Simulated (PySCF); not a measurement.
An unknown is described by computed data only.

Elements present: C, H, O and P. Monoisotopic mass: 152.0391 u.

- Rotational structure: rotational constants A, B, C: 1.724, 0.741, 0.577 GHz [GFN2-xTB]
- Dipole: 1.69 D [PBE0/pcSseg-1]
- NMR, other nuclei: isotropic shieldings of nuclei other than C and H, by class: 32 (1 O), 409 (1 P) ppm [GIAO PBE0/pcSseg-1]
- 13C NMR: chemical shifts (computed TMS as zero) by class: 148.0 (1 C), 144.6 (1 C), 132.7 (1 C), 121.1 (1 C), 108.3 (1 C), 86.4 (1 C), 16.6 (1 C), 6.2 (1 C) ppm [GIAO PBE0/pcSseg-1]
- 1H NMR: chemical shifts (computed TMS as zero) by class: 7.55 (1 H), 7.20 (1 H), 6.87 (1 H), 2.13 (3 H), 1.60 (3 H) ppm [GIAO PBE0/pcSseg-1]

Electronic properties: PySCF, gas phase, density fitting. Levels stand in brackets. One conformer (not necessarily the lowest) at the GFN2-xTB geometry, without solvent, vibrations or thermal averaging. GFN2-xTB frequencies show an imaginary mode (27i cm⁻¹), so this geometry is no minimum at that level. NMR values are class means; diastereotopic atoms form classes of their own.

Q: Which formula fits the mass and the elements?

A: C8H9OP (calculated 152.0391). No other formula that holds each of these elements comes within 0.0003 u with a fitting electron parity and a possible valence count.

Q: What is the compound? Reason from the data.

A: Numbering: `[CH3:1][C:2]#[C:3][P:4]([CH3:5])[c:6]1[cH:7][cH:8][o:9][cH:10]1`. 8 carbons fall into 8 classes; from least to most shielded: aromatic CH next to a ring oxygen [C8] (148.0 ppm), aromatic CH next to a ring oxygen [C10] (144.6 ppm), substituted aromatic carbon [C6] (132.7 ppm), aromatic CH carbon [C7] (121.1 ppm), alkyne carbon [C2] (108.3 ppm), alkyne carbon [C3] (86.4 ppm), chain sp3 carbon bound to phosphorus [C5] (16.6 ppm), propargylic carbon [C1] (6.2 ppm). Hydrogen classes from least to most shielded: 1 H on an aromatic CH next to a ring oxygen, C8 (7.55 ppm), 1 H on an aromatic CH next to a ring oxygen, C10 (7.20 ppm), 1 H on an aromatic CH carbon, C7 (6.87 ppm), 3 H on a propargylic carbon, C1 (2.13 ppm), 3 H on an sp3 carbon bound to phosphorus, C5 (1.60 ppm). The other shieldings belong to: 32 ppm, furan-type oxygen [O9]; 409 ppm, phosphine phosphorus [P4]. The optimised geometry has point group C1 and is an asymmetric top. Structure: `CC#CP(C)c1ccoc1`. Computed isomers that give other values at the same levels: `CC(=O)c1ccpcc1C` (13C chemical shifts (computed TMS as zero) by class: 208.3 (1 C), 167.5 (1 C), 161.8 (1 C), 149.7 (1 C), 141.6 (1 C), 138.8 (1 C), 32.5 (1 C), 29.5 (1 C) ppm); `O=[P@@H]1C[C@@H]1c1ccccc1` (13C chemical shifts (computed TMS as zero) by class: 142.2 (1 C), 134.0 (2 C), 133.0 (2 C), 131.8 (1 C), 28.6 (1 C), 18.6 (1 C) ppm); `C#Cc1pc(C)oc1CC` (13C chemical shifts (computed TMS as zero) by class: 203.0 (1 C), 178.3 (1 C), 123.0 (1 C), 94.5 (1 C), 81.7 (1 C), 27.8 (1 C), 21.3 (1 C), 16.2 (1 C) ppm). The assignments are read from this structure; whether some other isomer fits the data as well wasn't checked.

Shape of the structure used: `[CH3:1][C:2]#[C:3][P:4]([CH3:5])[c:6]1[cH:7][cH:8][o:9][cH:10]1`: C3–P4–C6–C7 57°.

Run times: 4 timed runs behind this (PBE0/pcSseg-1 NMR shielding; inputs of 19 atoms) took 34 to 60 s of wall time each, on one thread of various Arm Neoverse and Intel Xeon processors (where recorded). Some hosts were shared with other jobs, which can slow a run.
